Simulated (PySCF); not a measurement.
Isomers of C4H5BrO. Computed with PBE0-D3(BJ)/def2-SVP geometry optimisation, gas phase in PySCF. One conformer each; no zero-point energy, no entropy. No frequencies were run at this level. Point groups hold within 0.08 Å.

Task: Rank from lowest to highest electronic energy at this level (kJ/mol).
A. `[CH3:1][O:2][C:3]1=[CH:4][C@H:5]1[Br:6]` with C1–O2–C3–C4 -179°
B. `[CH2:1]=[CH:2][O:3][C:4](=[CH2:5])[Br:6]` with C1–C2–O3–C4 175°, C2–O3–C4–C5 133°

Result: B (0.0), A (85.2).

As drawn, the higher has a three-membered ring, which the lower lacks.

```
        SMILES       E (Eh)  E rel (kJ/mol)  dipole (D)  point group     A, B, C (MHz)
   C=COC(=C)Br  -2803.71003             0.0        0.90           C1  3933, 1470, 1098
COC1=C[C@H]1Br  -2803.67756            85.2        2.77           C1  4473, 1315, 1076
```

Task: How do the relative energies change in single points at CAM-B3LYP/def2-SVPD (no added dispersion term) on the same geometries?

Result: 
| SMILES | PBE0-D3(BJ)/def2-SVP (kJ/mol) | CAM-B3LYP/def2-SVPD (kJ/mol) | shift |
| --- | --- | --- | --- |
| C=COC(=C)Br | 0.0 | 0.0 | 0.0 |
| COC1=C[C@H]1Br | 85.2 | 99.8 | +14.6 |

Each column counts from its own lowest isomer. The order is unchanged; the largest shift is 14.6 kJ/mol.

Wall time of the runs with 11 atoms in the input: PBE0-D3(BJ)/def2-SVP geometry optimisation (2 runs), 40 s to 2.7 min each; TDDFT CAM-B3LYP/def2-SVPD (2 runs), 66 s to 3.2 min each. They ran on one thread of AMD EPYC (where recorded). This isn't a like-for-like benchmark. Some hosts were shared with other jobs.
